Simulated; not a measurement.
C3H10ClGaO, singlet, at a GFN2-xTB geometry (such geometries of metal compounds can be far from the true shape); the program with PBE/pcseg-0.

The input:
Input:
```yaml
crystal:
  periodic: [false, false, false]
  atoms:
    - {symbol: Ga, position_ang: [-0.00257987, -0.28672429, 0.49449148]}
    - {symbol: Cl, position_ang: [0.34377944, 1.76148921, 0.97957195]}
    - {symbol: C, position_ang: [1.67652309, -1.44538698, 0.45156632]}
    - {symbol: H, position_ang: [1.93596000, -1.80486095, 1.44996796]}
    - {symbol: H, position_ang: [2.52454684, -0.86338825, 0.08187710]}
    - {symbol: H, position_ang: [1.55337359, -2.31892016, -0.19062830]}
    - {symbol: C, position_ang: [-1.93117542, -0.90575221, 0.74125354]}
    - {symbol: H, position_ang: [-2.62028990, -0.09616620, 0.48787852]}
    - {symbol: H, position_ang: [-2.12685930, -1.19058102, 1.77756759]}
    - {symbol: H, position_ang: [-2.16696549, -1.76662628, 0.11360915]}
    - {symbol: C, position_ang: [-0.28043355, -0.22955597, -2.97708359]}
    - {symbol: O, position_ang: [-0.08989506, 0.29473428, -1.67232761]}
    - {symbol: H, position_ang: [-1.15530545, 0.22103605, -3.45180960]}
    - {symbol: H, position_ang: [-0.44299382, -1.29968039, -2.86651238]}
    - {symbol: H, position_ang: [0.60432924, -0.06100217, -3.59555883]}
    - {symbol: H, position_ang: [0.05960558, 1.24962232, -1.70414711]}
basis:
  gaussian:
    orbitals: pcseg-0.json
hamiltonian:
  xc: pbe
```
The basis file holds pcseg-0 in the JSON format of the Basis Set Exchange.

### Question
What does the program print? Leave out banner, timings and long lists.

### Answer

```
Functional definition: PBE
1104 factors; integrals over basis functions are off by at most 6.0e-4 eV
mean field evaluation 1: about -70095.0678 eV, gradient 8.3e1 eV
mean field evaluation 2: about -70076.9565 eV, gradient 1.1e2 eV
mean field evaluation 4: about -70110.4478 eV, gradient 8.0e0 eV
mean field evaluation 8: about -70110.5649 eV, gradient 3.9e-1 eV
mean field evaluation 16: about -70110.5652 eV, gradient 2.7e-5 eV
mean field -70110.56521144 eV, -2576.5157488723 hartree, gradient 2.7e-5 eV, S^2 0.000000; 0 other end points of the search recorded, 0 dependent functions left out
reference -70110.56525250 eV, -2576.5157503812 hartree; 42, 42 occupied and 49, 49 virtual orbitals, 1104 factors
Total energy: -70110.56525250 eV, -2576.5157503812 hartree
```
